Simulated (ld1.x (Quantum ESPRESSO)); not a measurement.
# Scattering properties, TM potential for Ca (Z = 20)

```json
{"Element": "Ca (Z = 20)", "Generator": "ld1.x (Quantum ESPRESSO) 7.5", "Type": "norm-conserving Troullier–Martins (Kleinman–Bylander form)", "Functional": "PBEsol", "Relativity": "scalar-relativistic", "Frozen core": "[Ne]", "Valence charge": "10", "Reference configuration": "3s2 3p6 3d0 4s1.5 4p0 (charge +0.5)", "Partial waves": "3p (bound): rc 1.50 bohr; 3d (bound, empty): rc 3.35 bohr; 3s (bound): rc 1.65 bohr", "Local potential": "the s channel", "Core correction": "Bessel-smoothed model core, default radius (core density twice the valence density)"}
```

Occupied shells without a wave of their own: 4s. They enter only through the test configuration that unscreens the potential, and ld1.x also counts them in the model core charge.

The phase is arctan(r·u′/u) with u = r·R(r), unwrapped; energies in Ry, scanned from -6 to 5 Ry. A pole is an energy at which the radial function vanishes at the test radius. The pseudo phase is shifted by a multiple of π to meet the all-electron one at the reference energy, and phase errors are pseudo minus all-electron; the curves can meet again beyond the range given. Levels narrower than the energy grid can be missing from the lists of poles. n/a: not evaluated, since a narrow level or a reset projector energy made the automatic matching unsafe.

Problem. For each channel, where are the poles, and over which energies does the pseudopotential scatter like the atom?

Solution.

```tsv
channel	radius (bohr)	reference energy (Ry)	poles, all-electron	poles, pseudo	unbroken range about the reference energy with phases within 0.05 rad	phase error 1 Ry above the reference energy (rad)
s	3.66	-3.69	0.47, 4.65	0.33, 3.92	n/a	n/a
p	3.66	-2.29	-2.28, 1.05	-2.28, 0.98, 4.89	below -0.3	-0.001
d	3.66	-0.37	-0.23, 2.08	-0.23, 2.59	below 0.3	+0.295
```

The potential misses its own reference levels by up to 0.3 eV. ld1.x takes every shell without a wave as core, so the model core holds the 4s electrons as well and exchange and correlation see them twice. This cancels in the reference configuration, but the file is broken for other ones, and its errors say nothing about a proper core correction.

Phases in the d channel:

```
E (Ry)  all-electron  pseudo
 -6.00         1.457   1.457
 -5.48         1.452   1.452
 -4.96         1.445   1.445
 -4.44         1.438   1.438
 -3.92         1.429   1.429
 -3.40         1.417   1.417
 -2.88         1.403   1.403
 -2.36         1.384   1.384
 -1.84         1.355   1.355
 -1.32         1.306   1.307
 -0.80         1.179   1.181
 -0.28        -1.454  -1.452
  0.24        -1.998  -1.962
  0.76        -3.403  -2.935
  1.28        -4.466  -4.325
  1.80        -4.657  -4.580
  2.32        -4.754  -4.678
  2.84        -4.848  -4.740
  3.36        -5.040  -4.794
  3.88        -6.458  -4.862
  4.40        -7.581  -4.989
  4.92        -7.739  -5.479
```

Run time: the run behind this took 1.4 s of wall time on one thread (processor not recorded).
